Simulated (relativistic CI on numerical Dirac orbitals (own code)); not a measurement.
Cf34+: computed level list

Calculated at this level of theory: Dirac-Coulomb-Breit CI, KLI orbitals optimised for each configuration, QED by a radiative potential, unscaled Slater integrals (own radial code, finite nucleus).

Configuration list (outside the closed core [Kr] 4d10): 4f14.5s2.5p2, 4f14.5s.5p3, 4f14.5s2.5p.5d, 4f14.5p4, 4f14.5s2.5d2, 4f14.5s.5p2.5d, 4f14.5s2.5p.5f, 4f14.5s2.5p.5g, 4f14.5p2.5d2, 4f14.5s.5p2.5f, 4f14.5s2.5f2, 4f12.5s2.5p4, 4f13.5s2.5p3, 4f14.5p3.5d, 4f14.5s.5p.5d2, 4f13.5s.5p4, 4f14.5s.5p2.5g, 4f14.5s2.5d.5f, 4f14.5s2.5p.6s, 4f14.5s2.5d.6s, 4f14.5s2.5g2, 4f14.5p2.5f2, 4f14.5s2.5p.6p, 4f14.5p3.5f, 4f14.5s2.5d.5g, 4f14.5s.5p.5d.5f, 4f13.5s.5p3.5d, 4f14.5p3.6s, 4f13.5s2.5p.5d2, 4f13.5s2.5p2.5d, 4f14.5s.5p.5d.6s, 4f14.5s.5p2.6s, 4f14.5s2.5f.6s, 4f14.5s2.5p.6d, 4f14.5p2.5g2, 4f14.5s2.6s2. Levels of other configurations are missing.

```csv
No.,Configuration,Term,J,E (eV),%,Landé g
41,5s.5p3(2P°),3P°,2,403.631,49,1.439
42,5s.5p2(3P)<4P>.5d,5F,2,404.851,27,0.950
43,5s.5p2(3P)<4P>.5d,5D,0,405.221,84,
44,5s.5p2(3P)<4P>.5d,5D,1,405.660,53,1.153
45,4f14.5s2.5p.5f,3F,2,407.102,20,1.028
46,5s.5p2(3P)<4P>.5d,5F,3,407.282,35,1.167
47,4f14.5s2.5p.5f,3G,4,408.272,29,1.106
48,4f14.5s2.5p.5f,3D,3,411.207,30,1.180
49,5s.5p3(2P°),1P°,1,414.194,37,1.192
50,5s.5p2(1D)<2D>.5d,3F,4,416.314,22,1.168
51,5s.5p2(1D)<2D>.5d,3F,2,419.331,65,0.922
52,5s.5p2(3P)<4P>.5d,3D,3,421.205,29,1.340
53,5s.5p2(1D)<2D>.5d,3P,1,421.770,23,1.489
54,5s.5p2(1D)<2D>.5d,3D,2,422.102,30,1.403
55,5s.5p2(3P)<4P>.5d,5D,4,423.510,48,1.394
56,5s.5p2(3P)<2P>.5d,3D,1,423.672,36,1.090
57,5s.5p2(1D)<2D>.5d,3G,3,426.270,39,0.924
58,5s.5p2(1D)<2D>.5d,3D,1,430.840,52,0.948
59,5s.5p2(1D)<2D>.5d,3G,5,431.105,59,1.278
60,5s.5p2(3P)<4P>.5d,3P,2,431.506,38,1.358
61,5s.5p2(1D)<2D>.5d,3P,0,434.449,79,
62,5s.5p2(3P)<4P>.5d,3F,3,436.150,42,1.241
63,5s.5p2(3P)<2P>.5d,3F,2,436.314,31,1.013
64,5s.5p2(3P)<4P>.5d,3P,1,439.239,41,1.148
65,5s.5p2(3P)<4P>.5d,3D,3,439.624,57,1.277
66,5s.5p2(1D)<2D>.5d,1G,4,440.553,48,1.138
67,5s.5p2(1D)<2D>.5d,1D,2,440.730,38,1.122
68,5s.5p2(3P)<2P>.5d,3D,3,445.331,40,1.235
69,5s.5p2(3P)<4P>.5d,3D,1,445.650,42,0.882
70,5s.5p2(3P)<2P>.5d,3F,4,446.439,52,1.174
71,5s.5p2(1D)<2D>.5d,3P,1,450.479,32,1.380
72,5s.5p2(3P)<4P>.5d,3P,0,450.851,47,
73,5s.5p2(1D)<2D>.5d,3D,2,451.366,46,1.165
74,5s.5p2(1D)<2D>.5d,1F,3,452.699,42,1.070
75,5s.5p2(3P)<2P>.5d,3P,2,454.527,38,1.159
76,4f14.5s2.5p.6s,3P°,0,459.304,100,
77,4f14.5s2.5p.6s,3P°,1,459.987,67,1.334
78,4f14.5s2.5d2,3F,2,473.230,66,0.790
79,4f14.5s2.5d2,3P,0,478.533,65,
80,5s.5p2(1S)<2S>.5f,3F°,3,484.080,25,1.065
81,5s.5p2(1S)<2S>.5f,3F°,2,485.170,41,0.636
82,4f13.5p3(4S°),5F,5,488.571,56,1.243
83,4f13.5p3(2D°),3F,4,488.909,38,1.217
84,4f14.5s2.5d2,3F,3,489.752,87,1.094
85,4f13.5p3(4S°),3F,3,489.928,43,1.177
86,4f13.5p3(4S°),3F,2,489.973,52,0.937
87,5s.5p2(1S)<2S>.5f,3F°,4,490.615,36,1.264
88,4f14.5p4,3P,1,491.429,89,1.439
89,4f14.5s2.5d2,1G,4,491.698,61,1.067
90,4f14.5p4,1D,2,491.793,58,1.138
91,5s.5p2(1S)<2S>.5f,3F°,3,492.136,23,1.020
92,4f14.5s2.5d2,3P,2,492.382,41,1.171
93,4f13.5p3(2D°),3G,5,492.780,77,1.152
94,4f13.5p3(2D°),3F,4,493.004,55,1.141
95,4f13.5p3(2D°),3H,6,493.056,99,1.162
96,4f13.5p3(2D°),1P,1,493.229,45,1.161
97,4f14.5s2.5d2,3P,1,493.726,70,1.413
98,4f13.5p3(2D°),1F,3,493.809,41,1.117
99,4f13.5p3(2D°),1D,2,494.032,47,1.163
100,4f14.5s2.5p.6p,3D,1,499.210,73,0.666
101,4f13.5p3(2P°),3D,3,499.337,56,1.203
102,4f13.5p3(2P°),3G,4,499.934,36,1.074
103,5p3(2D°).5d,3F°,2,501.416,30,1.015
104,5p3(2P°).5d,3P°,0,503.526,59,
105,4f14.5s2.5p.6p,3P,0,504.124,68,
106,4f13.5p3(4S°),5F,2,505.011,46,0.884
107,4f14.5s2.5d2,3F,4,505.207,56,1.199
108,4f13.5p3(4S°),5F,1,505.341,56,0.350
109,5p3(2P°).5d,3D°,1,505.689,31,1.126
110,4f13.5p3(2D°),3G,3,505.701,46,0.968
```

Energies count from the lowest computed level; ° marks odd parity. Percentages are summed over parent terms; the parents shown are those of the largest component, closed shells are left out there, and <> holds an intermediate term.

The mean weight of the leading LS term, summed over parents, in these 70 levels is 49 %, and that of the leading jj configuration (from the same eigenvectors) 89 %, so jj coupling describes them better and the LS labels are nominal.

At this charge energies of transitions that change n are usually good to better than 1 %, and those within a shell (Δn = 0) to a few per cent.

LS names give the leading component of a level, which can be under half, so a name can repeat, a term be missing and a line seem to break the LS rules.

Time and hardware: the calculation behind this took 8.8 s (wall time) on one thread (processor not recorded).
